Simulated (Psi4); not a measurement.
Input for Psi4:
```
memory 2 GB

molecule {
0 1
  F     1.28249365   -1.06843622   -0.11172530
  Ge   -0.00000000   -0.00000000   -0.00000000
  F     0.58041552    1.56903814    0.00809899
  F    -1.01772117   -0.21135552   -1.31087792
  F    -0.84518800   -0.28924641    1.41450423
}

set basis 3-21g

energy('tpss')
print_variables()
```

### Question
What does this run give for the total energy, dipole moment, number of basis functions, nuclear repulsion energy?

### Answer

```yaml
total_energy: -2464.3045 Eh
dipole_moment: 0.00 D
number_of_basis_functions: 59
nuclear_repulsion_energy: 458.5272 Eh
```
